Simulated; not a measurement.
`C[SiH](F)OCF` + H₂S → `C[SiH](F)S` + `OCF`  (ligand exchange at the Si–O bond)

Program: an electronic-structure code. Geometries: PBE0-D4/def2-TZVP. ΔE: electronic, gas phase. CBS: MP2 limit from def2 TZ/QZ plus the TZ coupled-cluster correction, frozen cores. This one scheme is used for every species. Functionals use def2-TZVPP. Each species was taken in one conformer, which may not be the lowest.

```json
{"level": "r2SCAN-D4", "ΔE (kJ/mol)": "39.3"}
{"level": "ωB97X-V", "ΔE (kJ/mol)": "43.1"}
{"level": "HF/def2-TZVPP", "ΔE (kJ/mol)": "56.6"}
{"level": "MP2/def2-TZVPP", "ΔE (kJ/mol)": "42.4"}
```

Problem. What does CCSD(T)/CBS give? (An estimate is asked.)

Solution. The program gave: +42.6 kJ/mol. The listed levels differ from it by -3.3, 0.5, 14.0, -0.2 kJ/mol.

Problem. What do rigid-rotor, harmonic-oscillator terms from PBE0-D4/def2-TZVP frequencies (298.15 K, 1 bar) make of the CCSD(T)/CBS value? (An estimate is asked.)

Solution. The calculation gave: ΔZPE = +9.7 kJ/mol, ΔH = +49.9 kJ/mol, ΔS = 7 J/(mol·K), ΔG = +47.9 kJ/mol. Modes under 50 cm⁻¹ make the entropy rough.

Largest T1 diagnostic among the species: 0.011.

From PBE to PBE0 (25 % exact exchange), in def2-TZVPP and without D4, ΔE moves by +4.3 kJ/mol. Leaving LDA and LC-ωPBE aside and taking each functional with its dispersion term where it has one, the values, not all of them listed here, spread over 22.5 kJ/mol, from revPBE-D4 to CAM-B3LYP-D4. LDA lies +7.2 kJ/mol from PBE without D4. At CCSD(T), def2-SVP lies +4.6 kJ/mol from the extrapolated value and def2-TZVPP +2.9 kJ/mol.

CCSD(T)/CBS has its own doubt, a few kJ/mol and more with outer-core shells, so smaller differences from it don't rank the levels.

Wall times of runs on species here (3 to 12 atoms): revPBE-D4/def2-TZVPP single point (4 runs), 0.15 to 2 s each; PBE0-D4/def2-TZVPP single point (4 runs), 0.25 to 2.8 s each; r2SCAN-D4/def2-TZVPP single point (4 runs), 0.45 to 4.6 s each; PBE0-D4/def2-TZVP vibrational analysis (4 runs), 2.9 s to 2.9 min each. They ran on 2 to 4 threads of Arm Neoverse V2 (where recorded). Some hosts were shared, so the times are rough. The program was a development build.
